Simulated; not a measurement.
Gas-phase electronic energies from the program, PBE0-D4/def2-TZVP geometries. CBS: MP2 limit from def2 TZ/QZ plus the TZ coupled-cluster correction, frozen cores. This one scheme is used for every species. DFT in def2-TZVPP. B3LYP here is the variant with VWN-RPA as its local correlation; programs differ in this. Elements past krypton have def2 core potentials. For Sn outer-core shells are correlated without core-valence functions, which leaves a few kJ/mol of doubt a bond. Each species was taken in one conformer, which may not be the lowest.

Reaction (substitution at a C–C bond): `CC(N)CO` + `C[NH][SnH2][OH]` → `C[N](C)[SnH2][OH]` + `NCCO`

```tsv
level	ΔE (kJ/mol)
r2SCAN-D4	48.1
B3LYP-D4	43.2
SCS-MP2/def2-QZVPP	45.3
HF/CBS(def2)	40.7
```

What does CCSD(T)/CBS give? (Best estimate.)

The calculation gave: +46.3 kJ/mol. The listed levels differ from it by 1.8, -3.1, -1.0, -5.6 kJ/mol.

Largest T1 diagnostic among the species: 0.013.

In def2-TZVPP, CCSD(T) changes the Hartree–Fock value by +6.0 kJ/mol (the triples alone add +0.9 kJ/mol) and MP2 changes it by +7.2 kJ/mol.

CCSD(T)/CBS has its own doubt, a few kJ/mol and more with outer-core shells, so smaller differences from it don't rank the levels.

Wall-clock times of runs on species here: PBE0-D4/def2-TZVP vibrational analysis (2 runs), 3.3 to 4.9 min each. They ran on 2 to 4 threads of Arm Neoverse V2 (where recorded). Some shared hosts; development build.
